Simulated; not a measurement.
A set of 12 reactions (ligand exchange), with CCSD(T)/CBS values in kJ/mol:

```csv
reaction,ΔE
`CC([SiH3])[SiH2]F` + `[SiH3]SS` → `[SiH3]SS[SiH3]` + `CC[SiH2]F`,-61.4
`B/N=C\Cl` + `[OH][Al]([Cl])[Cl]` → `B[O][Al]([Cl])[Cl]` + `N=CCl`,-18.9
`Cl[SiH2]S[SiH2]Cl` + `[OH][GeH3]` → `Cl[SiH2][O][GeH3]` + `S[SiH2]Cl`,-55.9
`[SiH3]NCBCl` + H₂S → `SBCl` + `CN[SiH3]`,-82.6
`C=CN(C)[SiH3]` + `O[Si](Cl)(Cl)Cl` → `[SiH3]O[Si](Cl)(Cl)Cl` + `C=CNC`,-49.7
`C[S][Sn][F]` + CH₃SH → `C[S][Sn][S]C` + H–F,18.0
`OCOC[SiH3]` + `N[SiH](O)S` → `N[SiH](O)S[SiH3]` + `COCO`,-86.0
`O[SiH2]C[SiH](O)O` + `[AsH3]` → `O[SiH2][AsH2]` + `C[SiH](O)O`,-7.7
`[BH2][AlH2]` + `C[NH][GeH3]` → `B[N](C)[GeH3]` + `[AlH3]`,-187.4
`[SiH3]C=C=C[SiH3]` + `[OH][SnH2][Cl]` → `[SiH3][O][SnH2][Cl]` + `C=C=C[SiH3]`,-89.1
`[SiH3]C1=C[SiH2]O1` + `NBO` → `OBN[SiH3]` + `C1=C[SiH2]O1`,-44.5
`C/[C]([GeH3])=[N]\[Ga]([CH3])[CH3]` + `[CH3][Ga]([CH3])[OH]` → `[CH3][Ga]([CH3])[O][Ga]([CH3])[CH3]` + `C[C](=N)[GeH3]`,-43.5
```

Calculated with an electronic-structure code (gas phase, PBE0-D4/def2-TZVP geometries, no zero-point term in ΔE). CBS: MP2 limit from def2 TZ/QZ plus the TZ coupled-cluster correction, frozen cores. This one scheme is used for every species. Double bonds are as drawn, so ΔE can hold a change between cis and trans. DFT in def2-TZVPP. B3LYP here is the variant with VWN-RPA as its local correlation; programs differ in this. def2 core potentials past Kr. For As, Ga, Ge, Sn outer-core shells are correlated without core-valence functions, which leaves a few kJ/mol of doubt a bond. Scalar relativity is left out up to krypton. One conformer a species, not always the lowest.

Give the mean, mean absolute and largest difference (level minus CCSD(T)/CBS, kJ/mol) for: PBE-D4, r2SCAN-D4, PBE0-D4, ωB97X-V, ωB97M-V, B2PLYP, PBE, B3LYP, HF/def2-TZVPP, MP2/def2-TZVPP, SCS-MP2/def2-TZVPP, CCSD(T)/def2-TZVPP, SCS-MP2/def2-QZVPP, HF/CBS(def2). (Best estimate.)

Computed: 
```tsv
level	mean	mean absolute	largest
PBE-D4	6.8	8.5	22.7
r2SCAN-D4	2.8	4.0	14.0
PBE0-D4	3.7	5.0	12.3
ωB97X-V	2.3	3.4	20.1
ωB97M-V	2.1	3.0	13.6
B2PLYP	0.2	4.1	16.1
PBE	7.1	10.0	22.7
B3LYP	2.1	7.3	26.8
HF/def2-TZVPP	-6.6	13.5	29.4
MP2/def2-TZVPP	-1.8	3.6	-12.7
SCS-MP2/def2-TZVPP	-2.3	3.3	-7.7
CCSD(T)/def2-TZVPP	-0.1	2.0	-4.7
SCS-MP2/def2-QZVPP	-2.3	3.1	-5.9
HF/CBS(def2)	-6.9	14.6	33.1
```

The largest T1 diagnostic in the set is 0.016, for `C[S][Sn][F]` (customary mark 0.02).

CCSD(T)/CBS is a level of theory with its own doubt, and the functionals carry their triple-zeta basis error, so these figures describe this set and don't rank the functionals.

Wall times of runs on species here (2 to 19 atoms): PBE-D4/def2-TZVPP single point (48 runs), 0.2 to 6.5 s each on 2 to 5 threads, plus one NVIDIA H100 GPU for 5 of the runs; wB97X-V/def2-TZVPP single point (48 runs), 0.4 to 17 s each on 2 to 5 threads, plus one NVIDIA H100 GPU for 5 of the runs; PBE0-D4/def2-TZVP relaxation (48 runs), 0.6 s to 5.7 min each on 2 to 5 threads, plus one NVIDIA H100 GPU for 8 of the runs; PBE0-D4/def2-TZVP vibrational analysis (37 runs), 1.2 s to 7.6 min each on 2 to 4 threads, plus one NVIDIA H100 GPU for 3 of the runs. They ran on various AMD EPYC, Arm Neoverse and Intel Xeon processors (where recorded). Some hosts and some GPUs were shared with other jobs. The program was a development build.
